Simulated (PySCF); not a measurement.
Al(H)(Me)2(NH3) (C2H10AlN), SMILES N.[CH3][AlH][CH3] (of its parts, which are bonded in the computed structure), neutral, multiplicity 1. Atoms are numbered in the order given.

```xyz
14

Al     0.5015     0.1988     0.0000
H      2.0756    -0.1327     0.0000
C     -0.2880     0.8553     1.6989
H      0.0428     0.2826     2.5848
H      0.0017     1.9047     1.8890
H     -1.3939     0.8396     1.6914
C     -0.2880     0.8553    -1.6989
H      0.0017     1.9047    -1.8890
H      0.0428     0.2826    -2.5848
H     -1.3939     0.8396    -1.6914
N     -0.2067    -1.7708     0.0000
H      0.1181    -2.2827    -0.8239
H      0.1181    -2.2827     0.8239
H     -1.2292    -1.8081     0.0000
```

Geometry optimised at B3LYP-D3(BJ)/def2-SVP. The structure was generated by enumeration; whether it is a known compound was not checked.

These are PySCF with PBE/def2-TZVP values and carry that method's errors.

Gas-phase values at a fixed geometry.

The total energy comes out as -379.17491 hartree, the point group is Cs and the highest occupied level is -5.64 eV. The lowest empty level is -0.97 eV. The orbital gap is 4.67 eV. The dipole moment comes out as 5.01 D and the quadrupole, principal values (traceless, Buckingham form, about the centre of nuclear charge) is -7.37, -6.65, 14.02 D·Å. The mean static polarisability is 67.2 bohr³ (9.96 Å³) and the polarisability, principal values is 62.4, 66.5, 72.7 bohr³.
